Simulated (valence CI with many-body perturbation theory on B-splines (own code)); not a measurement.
**Missing levels of Fl⁸²⁺**

Calculated by relativistic CI+MBPT: four valence electrons over a frozen Dirac-Fock core [Ar] 3d10, a basis of 11 s, 11 p, 10 d, 8 f, 5 g, 2 h functions for each j, with the one-electron correlation potential Σ1 (screened to all orders), the two-electron term Σ2, the three-electron term Σ3, Breit, model QED; selected single and double excitations, second order for the rest, scaled by the run's own slope (own B-spline code, finite nucleus).

No measured spectrum was set against this ion. As an estimate, large intervals hold to a few tenths of a per cent, small ones and those within an open d or f shell to about a per cent. Among the levels kept, up to 600 cm⁻¹ of a level comes from second order outside the variational space, and about a tenth of that is noise between levels of different J, which matters for small intervals. The list stops below the first excitations out of the core. The start configuration was taken from a lighter ion of the sequence.

| Level | E (eV) |
| --- | --- |
| (4s^2 4p1/2^2) J=0 | 0.0 |
| (4s^2 4p1/2 4p3/2) J=1 | ? |
| (4s^2 4p1/2 4p3/2) J=2 | 1062.7 |
| (4s 4p1/2^2 4p3/2) J=2 | 1271.2 |
| (4s 4p1/2^2 4p3/2) J=1 | 1295.9 |
| (4s^2 4p1/2 4d3/2) J=2 | 1358.6 |
| (4s^2 4p1/2 4d3/2) J=1 | ? |
| (4s^2 4p1/2 4d5/2) J=2 | 1563.3 |
| (4s^2 4p1/2 4d5/2) J=3 | 1566.0 |
| (4s 4p1/2^2 4d3/2) J=1 | ? |
| (4s 4p1/2^2 4d3/2) J=2 | 1584.2 |
| (4s 4p1/2^2 4d5/2) J=3 | 1776.4 |
| (4s 4p1/2^2 4d5/2) J=2 | 1791.2 |
| (4s^2 4p1/2 4f5/2) J=3 | 1879.1 |
| (4s^2 4p1/2 4f5/2) J=2 | 1892.1 |
| (4s^2 4p1/2 4f7/2) J=3 | ? |
| (4s^2 4p1/2 4f7/2) J=4 | 1948.2 |
| (4s 4p1/2^2 4f5/2) J=2 | 2097.5 |
| (4s 4p1/2^2 4f5/2) J=3 | ? |
| (4s^2 4p3/2^2) J=2 | ? |

Levels are named by their leading jj configuration (3d3/2^4 stands for four electrons in 3d with j = 3/2), which in mixed levels can hold well under half, so a name can repeat and another be missing.

Problem. The levels stand in rising order. What does the calculation give for the missing energies?

Solution. (4s^2 4p1/2 4p3/2) J=1 1055.9; (4s^2 4p1/2 4d3/2) J=1 1394.7; (4s 4p1/2^2 4d3/2) J=1 1576.3; (4s^2 4p1/2 4f7/2) J=3 1947.2; (4s 4p1/2^2 4f5/2) J=3 2101.0; (4s^2 4p3/2^2) J=2 2125.5.

Cost: the calculation behind this took 1.7 min on one thread of Intel Xeon 6975P-C (Granite Rapids). The host was shared with other jobs.
